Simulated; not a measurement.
```yaml
crystal:
  periodic: [false, false, false]
  atoms:
    - {symbol: Ga, position_ang: [-1.043822, 0.431268, -1.560857]}
    - {symbol: C, position_ang: [-2.605570, -0.746712, -1.792095]}
    - {symbol: C, position_ang: [-0.282129, 1.960807, -2.542270]}
    - {symbol: S, position_ang: [-0.800369, 1.040846, 0.829269]}
    - {symbol: C, position_ang: [-0.226125, 2.762130, 0.921292]}
    - {symbol: Ga, position_ang: [1.054787, -0.435006, 1.552050]}
    - {symbol: C, position_ang: [0.334990, -1.960366, 2.569617]}
    - {symbol: C, position_ang: [2.603361, 0.769442, 1.737099]}
    - {symbol: S, position_ang: [0.782523, -1.070874, -0.825601]}
    - {symbol: C, position_ang: [0.177377, -2.782596, -0.893961]}
    - {symbol: H, position_ang: [-3.496665, -0.113677, -1.975166]}
    - {symbol: H, position_ang: [-2.455542, -1.402556, -2.672422]}
    - {symbol: H, position_ang: [-2.784390, -1.367949, -0.894298]}
    - {symbol: H, position_ang: [0.730065, 2.216664, -2.176197]}
    - {symbol: H, position_ang: [-0.219132, 1.689999, -3.615133]}
    - {symbol: H, position_ang: [-0.946176, 2.842017, -2.442063]}
    - {symbol: H, position_ang: [-0.025845, 3.011339, 1.980264]}
    - {symbol: H, position_ang: [0.701692, 2.895679, 0.330463]}
    - {symbol: H, position_ang: [-1.017293, 3.420216, 0.515511]}
    - {symbol: H, position_ang: [1.016010, -2.829474, 2.477482]}
    - {symbol: H, position_ang: [0.278860, -1.671568, 3.638181]}
    - {symbol: H, position_ang: [-0.675698, -2.243799, 2.220271]}
    - {symbol: H, position_ang: [2.462632, 1.433532, 2.612716]}
    - {symbol: H, position_ang: [3.507080, 0.151065, 1.908211]}
    - {symbol: H, position_ang: [2.754026, 1.382197, 0.828343]}
    - {symbol: H, position_ang: [0.953150, -3.449030, -0.472633]}
    - {symbol: H, position_ang: [-0.756961, -2.888964, -0.307806]}
    - {symbol: H, position_ang: [-0.020823, -3.044634, -1.950258]}
basis:
  gaussian: {orbitals: def2-TZVP, initial_orbitals: start.molden}
total_charge: 1
magnetization: {spin_polarized: true, initial_magnetization: 1}
hamiltonian: {xc: pbe0, dispersion: d4}
scf: {omitted_lower_state_checks: [starts]}
output: {orbitals: {seedname: orbitals}}
```

The file start.molden holds the orbitals of an earlier run on this structure, at another level or in another basis.

```sh
$ dft run in.yaml --threads 4 --pin off --events-out ev --progress --plain --max-ram 6963MiB
```

(1) Does this run fit into the memory that it is given?

Answers

(1) No. It has 464 basis functions, and the program plans for 8 GiB where 7 GiB are given.

The PBE0-D4/def2-TZVP single point behind this (28 atoms in its input) lasted 15 s of wall time on 4 threads of Arm Neoverse V1. The host was shared, so the time is rough. The program was a development build.
